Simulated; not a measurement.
An input meant for InMe2Cl (C2H6ClIn) (charge 0, singlet).

```yaml
crystal:
  periodic: [false, false, false]
  atoms:
    - {symbol: In, position_ang: [-0.377904, -0.418929, 0.066244]}
    - {symbol: C, position_ang: [2.031650, -0.683773, 0.063397]}
    - {symbol: H, position_ang: [2.351132, -0.336587, 1.072203]}
    - {symbol: H, position_ang: [2.348097, -0.231382, -0.868036]}
    - {symbol: H, position_ang: [2.058802, -1.935052, 0.036413]}
    - {symbol: C, position_ang: [-1.399076, 1.415219, 0.144866]}
    - {symbol: H, position_ang: [-1.478190, 1.824808, -0.979763]}
    - {symbol: H, position_ang: [-1.246549, 1.926063, 0.771256]}
    - {symbol: H, position_ang: [-2.488409, 0.717249, -0.014765]}
    - {symbol: Cl, position_ang: [-1.347356, -2.319542, 0.106221]}
basis:
  gaussian: {orbitals: def2-SVPD}
hamiltonian: {xc: {name: SVWN5}}
scf: {omitted_lower_state_checks: [starts]}
relax: {f_tol: 0.0001, max_steps: 3}
```

```sh
$ dft run in.yaml --threads 2 --pin off --events-out ev --progress --plain --max-ram 4352MiB
```

Shortened log:

```
Functional definition: SVWN5
1351 factors; their error is unknown
mean field evaluation 1: about -19770.5048 eV, gradient 8.8e1 eV
mean field evaluation 2: about -19713.8996 eV, gradient 1.3e2 eV
mean field evaluation 4: about -19789.0403 eV, gradient 2.0e1 eV
mean field evaluation 8: about -19790.1074 eV, gradient 1.6e-1 eV
mean field evaluation 16: about -19790.0664 eV, gradient 1.0e-3 eV
mean field -19790.06635148 eV, -727.2715242283 hartree, gradient 2.5e-5 eV, S^2 0.000000; 0 other end points of the search recorded, 0 dependent functions left out
reference -19790.06640987 eV, -727.2715263738 hartree; 28, 28 occupied and 119, 119 virtual orbitals, 1351 factors
relax step   1: F+E_penalty+E_count = -19790.06635148 eV  Δ(F+E_penalty+E_count) = +0.000e0 eV  max|allowed force component| = 2.086e1 eV/Å  Δτ_max = 0.0000 Å  (29 SCF iters, accepted)
1351 factors; their error is unknown
mean field -19794.34850516 eV, -727.4288904732 hartree, gradient 1.6e-5 eV, S^2 0.000000; 0 other end points of the search recorded, 0 dependent functions left out
reference -19794.34856017 eV, -727.4288924948 hartree; 28, 28 occupied and 119, 119 virtual orbitals, 1351 factors
relax step   2: F+E_penalty+E_count = -19794.34850516 eV  Δ(F+E_penalty+E_count) = -4.282e0 eV  max|allowed force component| = 3.143e0 eV/Å  Δτ_max = 0.1947 Å  (35 SCF iters, accepted)
1351 factors; their error is unknown
mean field evaluation 32: about -19794.6588 eV, gradient 8.0e-4 eV
mean field -19794.65876245 eV, -727.4402922184 hartree, gradient 7.2e-6 eV, S^2 0.000000; 0 other end points of the search recorded, 0 dependent functions left out
reference -19794.65881660 eV, -727.4402942084 hartree; 28, 28 occupied and 119, 119 virtual orbitals, 1351 factors
relax step   3: F+E_penalty+E_count = -19794.65876245 eV  Δ(F+E_penalty+E_count) = -3.103e-1 eV  max|allowed force component| = 8.139e-1 eV/Å  Δτ_max = 0.1394 Å  (29 SCF iters, accepted)
Error: geometry relaxation did not converge after 3 steps: max|allowed force component| = 8.14e-1 eV/Å (threshold 1.0e-4). Raise `relax.max_steps` over both its present limit and 3, loosen `relax.f_tol`, or start from a geometry closer to equilibrium. Where this run's directory can be resumed (`checkpoint.write`), a resume goes on for up to `relax.max_steps` more
```

In this input the relaxation is allowed too few steps for its threshold. The SCF steps converged, but the relaxation ran out of steps.

Run time: the run behind this (10 atoms in its input) lasted 6.5 s of wall time on 2 threads of Arm Neoverse V1. The host was shared, and the program was a development build.
